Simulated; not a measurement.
Values are calculated unless marked as measured or tabulated.
Isoelectronic series with 13 electrons, all held in the configuration [Ne] 3s2 3p1, which need not be the ground one along the series. Level of theory: scalar-relativistic Kohn-Sham, r2SCAN, spin-polarised, spherical densities, finite nucleus; open shells are filled with parallel spins first (spin-orbit coupling, left out, can overturn this in heavy ions); meta-GGA in the generalised Kohn-Sham scheme; Fermi nuclear charge, rms radius of each element as measured or else 0.836 A^(1/3) + 0.57 fm (a radial shooting solver on a logarithmic mesh with Libxc functionals). Total energies (hartree) and orbital eigenvalues (eV) (* marks an orbital that is empty in some or all of the ions):

ion     E (hartree)   3p down*      3p up    3s down      3s up
Nd47+    -7445.3800  -3845.944  -3861.998  -4068.253  -4084.701
Er55+    -9797.7436  -5217.801  -5236.497  -5545.664  -5564.889
Os63+   -12541.1549  -6815.904  -6837.320  -7300.030  -7322.144
Po71+   -15717.6105  -8650.227  -8674.480  -9364.848  -9389.973
U79+    -19383.0288  -10732.44  -10759.73  -11785.76  -11814.02
Fm87+   -23617.0996  -13076.08  -13106.71  -14628.20  -14659.70
Hs95+   -28530.2893  -15696.78  -15731.29  -17985.36  -18020.14
Lv103+  -34284.0428  -18612.49  -18651.81  -21994.97  -22032.83

Timing: 8 timed runs behind this took 0.1 to 3.7 s of wall time each (median 0.1 s), on one thread of Intel Xeon Platinum 8375C. The hosts were shared, so the times are rough.
